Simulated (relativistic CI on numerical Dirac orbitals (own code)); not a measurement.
**What each ingredient does to the levels of Fl¹⁰⁶⁺**

Base calculation: Dirac-Coulomb-Breit CI, KLI orbitals optimised for each configuration, QED by a radiative potential, unscaled Slater integrals.

CI space (outside the closed core 1s2): 2s2.2p4, 2s.2p5, 2p6, 2s2.2p3.3s, 2s2.2p3.3p, 2s2.2p3.3d, 2p5.3s, 2s.2p4.3s, 2p5.3p, 2s2.2p3.4s, 2p5.3d, 2s2.2p3.4p, 2s.2p4.3p, 2s2.2p2.3s2, 2s2.2p3.4d, 2s2.2p3.4f, 2s.2p4.3d, 2s2.2p2.3s.3p, 2s2.2p3.5s, 2s2.2p2.3s.3d, 2s2.2p3.5p, 2s2.2p2.3p2, 2s2.2p3.5d, 2s2.2p3.5f, 2s2.2p3.5g, 2s2.2p2.3p.3d, 2s2.2p2.3d2, 2s.2p3.3s2, 2s.2p4.4s, 2s.2p3.3s.3p, 2s.2p4.4p, 2s.2p4.4d, 2s.2p4.4f, 2s.2p3.3s.3d, 2s.2p3.3p2, 2s.2p3.3p.3d. Levels of other configurations are missing.

The lowest level and the first level of each name with at least 55 % of one term (blank where a level has no safe partner in the second run):

```
           Level  Base (eV)  Shift (eV)
    2s2.2p4 3P_2        0.0         0.0
    2s2.2p4 1S_0      122.7        +0.1
    2s2.2p4 3P_1    12308.4       +13.4
    2s2.2p4 1D_2    12316.3       +13.4
    2s.2p5 3P°_2    13039.8       +84.0
    2s.2p5 1P°_1    13210.7       +84.2
 2s2.2p3.3p 3P_0    23148.1       +18.0
2s2.2p3.3d 3P°_0    23277.3       +25.5
    2s2.2p4 3P_0    24778.7       +27.7
    2s.2p5 3P°_0    25417.8       +97.8
    2s.2p5 3P°_1    25456.7       +97.7
        2p6 1S_0    26338.1      +167.9
 2s2.2p3.4p 3P_0    31288.9       +20.9
2s2.2p3.4d 3P°_0    31342.1       +23.9
```

At this charge energies of transitions that change n are usually good to better than 1 %, and those within a shell (Δn = 0) to a few per cent.

One thing was changed in a second run, which moved the levels as shown. Which?
A. configuration mixing switched off
B. Breit term removed
C. QED terms removed
D. only the first 3 configurations

C. QED terms removed. QED shifts follow the density of s (and p1/2) electrons at the nucleus, so configurations move by their count of such electrons; where none moves, the smaller shifts of p3/2 electrons and of j = l + 1/2 against j = l − 1/2 set the pattern.

LS names give the leading component of a level, which can be under half, so a name can repeat, a term be missing and a line seem to break the LS rules.

Timing: of two timed runs behind this, the shorter needed 1.3 s of wall time and the longer 4.7 s, on one thread (processor not recorded).
